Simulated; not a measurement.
Question: Sg V, configuration [Rn] 5f14 6d2. All-electron calculation, Dirac Kohn-Sham, HCTH/407, spin-unpolarised, spherical densities, point nucleus; open shells are shared between the two j in proportion to 2j + 1. Program: a radial shooting solver on a logarithmic mesh with Libxc functionals. Some entries of the table are withheld. Estimate them.

| orbital | occ. | eigenvalue (hartree) | <r^2> (bohr^2) | <1/r> (bohr^-1) |
|---|---|---|---|---|
| 1s1/2 | 2 | -6098.198 | 0.0001688 | 165.7 |
| 2s1/2 | 2 | (1) | 0.002427 | 43.43 |
| 2p1/2 | 2 | -1169.400 | 0.001611 | 43.13 |
| 2p3/2 | 4 | -875.6333 | 0.002763 | 26.91 |
| 3s1/2 | 2 | -319.6161 | 0.01591 | 15.37 |
| 3p1/2 | 2 | -302.0733 | 0.01408 | 15.21 |
| 3p3/2 | 4 | -231.8770 | 0.02007 | 10.88 |
| 3d3/2 | 4 | -206.2889 | 0.01478 | 10.79 |
| 3d5/2 | 6 | -193.5240 | 0.01632 | 10.08 |
| 4s1/2 | 2 | -89.29879 | 0.07195 | 6.558 |
| 4p1/2 | 2 | (2) | 0.07058 | 6.423 |
| 4p3/2 | 4 | (3) | 0.09536 | 4.946 |
| 4d3/2 | 4 | -49.32645 | 0.09147 | 4.779 |
| 4d5/2 | 6 | -45.99855 | 0.09873 | 4.526 |
| 4f5/2 | 6 | -29.86424 | 0.08651 | 4.303 |
| 4f7/2 | 8 | -28.90774 | 0.08976 | 4.209 |
| 5s1/2 | 2 | -22.82520 | 0.2854 | 3.003 |
| 5p1/2 | 2 | -19.35312 | 0.3008 | (4) |
| 5p3/2 | 4 | -14.00360 | 0.4060 | (5) |
| 5d3/2 | 4 | -9.08307 | 0.4734 | 2.095 |
| 5d5/2 | 6 | -8.30770 | 0.5138 | 1.991 |
| 6s1/2 | 2 | -4.85620 | 1.287 | 1.282 |
| 6p1/2 | 2 | -3.73025 | 1.528 | 1.161 |
| 6p3/2 | 4 | -2.76708 | 2.200 | 0.9251 |
| 5f5/2 | 6 | -2.69411 | 0.8399 | 1.553 |
| 5f7/2 | 8 | -2.55565 | 0.8861 | 1.511 |
| 6d3/2 | 0.8 | -1.52992 | 3.783 | 0.6959 |
| 6d5/2 | 1.2 | -1.44971 | 4.164 | 0.6593 |

Answer: 
(1) 2s1/2 eigenvalue (hartree): -1208.617
(2) 4p1/2 eigenvalue (hartree): -81.13783
(3) 4p3/2 eigenvalue (hartree): -61.56291
(4) 5p1/2 <1/r> (bohr^-1): 2.881
(5) 5p3/2 <1/r> (bohr^-1): 2.307

Run time: the calculation behind this took 0.24 s of wall time on one thread of Arm Neoverse V2. The host was shared, so the time is rough.
